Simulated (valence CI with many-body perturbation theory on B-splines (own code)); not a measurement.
Results of a calculation; reference values are marked as such.
Level structure of Ts⁸⁵⁺

Level of theory: valence CI with perturbative core correlation (CI+MBPT): four valence electrons over a frozen Dirac-Fock core [Ar] 3d10, radial functions for each j: 11 s, 11 p, 9 d, 7 f, 5 g, 2 h, 1 i, with the one-electron correlation potential Σ1, the two-electron term Σ2, the three-electron term Σ3, Breit, model QED; selected CI, second order for the rest (own B-spline code, finite nucleus).

The last digits are not significant, and no measured levels were compared; by estimate large intervals hold to a few tenths of a per cent, small ones and those within an open d or f shell to about a per cent. The start configuration was taken from a lighter ion of the sequence.

Levels 46 to 88 of 88, with energies above the lowest level, (4s^2 4p1/2^2) J=0. "Leading %" is the weight of the configuration and term that name the level; weights of strongly mixed levels are sums over their largest components and can fall short. In the jj column 3d3/2^4 stands for four electrons in 3d with j = 3/2.

```
No.  Configuration  Term  J  E (eV)  Leading %      g                    Leading jj
 46      4s.4p2.4d    3D  2  3049.8         31  1.326   4s 4p1/2 4p3/2 4d3/2 (96 %)
 47      4s.4p2.4d    3D  1  3050.9         33  1.359  4s 4p1/2 4p3/2 4d3/2 (100 %)
 48      4s.4p2.4d    3D  3  3051.1         26  1.141   4s 4p1/2 4p3/2 4d3/2 (99 %)
 49      4s2.4p.4d   3D°  3  3052.6         68  1.214       4s^2 4p3/2 4d5/2 (99 %)
 50      4s2.4p.4d   1P°  1  3059.7         61  1.072       4s^2 4p3/2 4d5/2 (99 %)
 51      4s.4p2.4d    3D  1  3075.3         35  1.010   4s 4p1/2 4p3/2 4d3/2 (99 %)
 52      4s.4p2.4d    3F  2  3077.2         30  0.998   4s 4p1/2 4p3/2 4d3/2 (92 %)
 53      4s.4p2.4d    3P  0  3080.4         68          4s 4p1/2 4p3/2 4d3/2 (86 %)
 54        4s2.4d2    3F  2  3162.1         63  0.788           4s^2 4d3/2^2 (91 %)
 55        4s2.4d2    3P  0  3180.3         57                  4s^2 4d3/2^2 (91 %)
 56      4s.4p2.4d    5D  4  3211.8         46  1.372  4s 4p1/2 4p3/2 4d5/2 (100 %)
 57      4s.4p2.4d    3G  5  3231.5         65  1.252   4s 4p1/2 4p3/2 4d5/2 (99 %)
 58      4s.4p2.4d    3P  2  3232.2         35  1.363   4s 4p1/2 4p3/2 4d5/2 (99 %)
 59      4s.4p2.4d    3F  3  3242.7         39  1.298   4s 4p1/2 4p3/2 4d5/2 (99 %)
 60      4s.4p2.4d    3D  3  3250.4         62  1.283   4s 4p1/2 4p3/2 4d5/2 (99 %)
 61      4s.4p2.4d    3P  1  3253.1         32  1.159   4s 4p1/2 4p3/2 4d5/2 (99 %)
 62      4s.4p2.4d    3F  4  3255.2         38  1.149   4s 4p1/2 4p3/2 4d5/2 (97 %)
 63      4s.4p2.4d    1D  2  3257.5         33  1.089   4s 4p1/2 4p3/2 4d5/2 (98 %)
 64      4s.4p2.4d    3D  3  3262.4         42  1.233   4s 4p1/2 4p3/2 4d5/2 (98 %)
 65         4p3.4d   3D°  2  3263.2         30  1.029    4p1/2^2 4p3/2 4d3/2 (93 %)
 66      4s.4p2.4d    3F  4  3266.6         62  1.182   4s 4p1/2 4p3/2 4d5/2 (96 %)
 67      4s.4p2.4d    3D  1  3268.5         36  0.959   4s 4p1/2 4p3/2 4d5/2 (97 %)
 68         4p3.4d   3P°  0  3270.0         62           4p1/2^2 4p3/2 4d3/2 (94 %)
 69         4p3.4d   3D°  1  3275.1         35  1.063    4p1/2^2 4p3/2 4d3/2 (97 %)
 70         4p3.4d   3F°  3  3276.2         27  1.058    4p1/2^2 4p3/2 4d3/2 (97 %)
 71      4s.4p2.4d    3S  1  3280.5         29  1.289   4s 4p1/2 4p3/2 4d5/2 (98 %)
 72      4s.4p2.4d    3P  0  3280.6         54          4s 4p1/2 4p3/2 4d5/2 (97 %)
 73      4s.4p2.4d    3D  2  3282.9         39  1.159   4s 4p1/2 4p3/2 4d5/2 (96 %)
 74      4s.4p2.4d    1F  3  3284.5         46  1.064   4s 4p1/2 4p3/2 4d5/2 (96 %)
 75      4s.4p2.4d    3P  2  3287.4         44  1.182   4s 4p1/2 4p3/2 4d5/2 (97 %)
 76      4s.4p.4d2   5G°  2  3326.2         51  0.543       4s 4p1/2 4d3/2^2 (96 %)
 77      4s.4p.4d2   3G°  3  3345.1         26  0.969       4s 4p1/2 4d3/2^2 (98 %)
 78        4s2.4d2    3F  3  3357.2         43  1.021       4s^2 4p3/2 4f5/2 (55 %)
 79        4s2.4d2    1G  4  3359.3         36  1.030       4s^2 4p3/2 4f5/2 (50 %)
 80      4s.4p.4d2   3P°  0  3363.2         52              4s 4p1/2 4d3/2^2 (94 %)
 81      4s2.4p.4f    3F  2  3367.7         30  0.987       4s^2 4p3/2 4f5/2 (57 %)
 82      4s.4p.4d2   3D°  1  3374.5         30  0.905       4s 4p1/2 4d3/2^2 (99 %)
 83      4s.4p.4d2   3D°  1  3376.6         31  0.939       4s 4p1/2 4d3/2^2 (97 %)
 84        4s2.4d2    3F  3  3377.5         52  1.025       4s^2 4d3/2 4d5/2 (52 %)
 85      4s2.4p.4f    3D  1  3377.8         66  0.819       4s^2 4p3/2 4f5/2 (66 %)
 86        4s2.4d2    3P  1  3379.8         63  1.151       4s^2 4d3/2 4d5/2 (63 %)
 87        4s2.4d2    3P  2  3381.0         28  1.055       4s^2 4d3/2 4d5/2 (55 %)
 88      4s.4p.4d2   3D°  2  3381.9         28  1.117       4s 4p1/2 4d3/2^2 (96 %)
```

Where two levels of one J and parity lie close, their mixing, g and order are uncertain.

Timing: the calculation behind this needed 4.7 min (wall time) on one thread of AMD EPYC 7R43 (Zen 3). The host was shared with other jobs, which can slow a run.
